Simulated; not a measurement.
Reactions of H4O2Si, SMILES `O[SiH2]O`.

Calculated with an electronic-structure code (gas phase, PBE0-D4/def2-TZVP geometries, no zero-point term in ΔE). CCSD(T)/CBS adds triple-zeta CCSD(T) − MP2 to the extrapolated MP2 energy (def2 sets, frozen cores). This one scheme is used for every species. Open shells (•) are unrestricted, without spin–orbit coupling. One conformer a species, not always the lowest.

| reaction | MP2/CBS(def2) (kJ/mol) | CCSD/CBS(def2) (kJ/mol) | CCSD(T)/CBS(def2) (kJ/mol) |
| --- | --- | --- | --- |
| `O[SiH2]O` + `CC(O)=S` → `CC(=S)O[SiH2]O` + H₂O | 32 | 34 | 33 |
| `O[SiH2]O` + H–F → `O[SiH2]F` + H₂O | -42 | -44 | -43 |
| `O[SiH2]O` + `[NH2][AlH2]` → `O[SiH2][NH][AlH2]` + H₂O | 37 | 39 | 37 |
| `O[SiH2]O` + `[SiH3]`• → `[O][SiH2]O`• + SiH₄ | 161 | 124 | 128 |
| `O[SiH2]O` + `CN[SiH2][AlH2]` → `O[SiH2]N[SiH2][AlH2]` + CH₃OH | 50 | 47 | 47 |
| `O[SiH2]O` + `N=C(N)S` → `N=C(S)N[SiH2]O` + H₂O | 49 | 52 | 50 |
| `O[SiH2]O` + `CO[SiH2]N` → `CO[SiH2]N[SiH2]O` + H₂O | 35 | 38 | 35 |
| `O[SiH2]O` + `C=C[SiH2]O` → `O[SiH2]/C=C\[SiH2]O` + H₂O | 102 | 107 | 101 |
| `O[SiH2]O` + `[CH3][Al]([OH])[OH]` → `O[SiH2][Al]([OH])[OH]` + CH₃OH | 238 | 224 | 223 |
| `O[SiH2]O` + `C[SiH](O)O` → `C[SiH](O)O[SiH2]O` + H₂O | -21 | -22 | -22 |

Largest T1 diagnostic: 0.019, for `[O][SiH2]O`•.

Wall times of runs on species here: PBE0-D4/def2-TZVP vibrational analysis (15 runs), 0.8 s to 4 min each. They ran on 2 to 4 threads of various AMD EPYC, Arm Neoverse and Intel Xeon processors (where recorded). Some shared hosts; development build.
